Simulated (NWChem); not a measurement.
# CH8AsB; SMILES of its parts CB.[AsH3]

```xyz
11

B      0.7706    -1.1719     0.0000
H      1.4502    -1.0935    -1.0171
H      1.4502    -1.0935     1.0171
C     -0.4149    -2.2587     0.0000
H      0.0497    -3.2597     0.0000
H     -1.0635    -2.2192    -0.8910
H     -1.0635    -2.2192     0.8910
As    -0.0389     0.7567     0.0000
H     -0.9215     1.2097     1.1427
H     -0.9215     1.2097    -1.1427
H      0.9394     1.9061     0.0000
```
Atoms are numbered in this order, from 1.

Results from NWChem. Pople sets run with spherical d functions. Medium grid unless said otherwise, to which SCAN and Minnesota functionals are sensitive. The geometry was optimised at PBE0/def2-SVP.

For level PBE/6-31G*:

* **highest occupied level (eV)**: -6.54
* **orbital gap (eV)**: 6.34
* **dipole (D)**: 3.41

Q: How do the values read with level r2SCAN0/6-31G* instead?

A: 
| Quantity | Result |
|---|---|
| highest occupied level (eV) | -8.12 |
| orbital gap (eV) | 8.93 |
| dipole (D) | 3.68 |
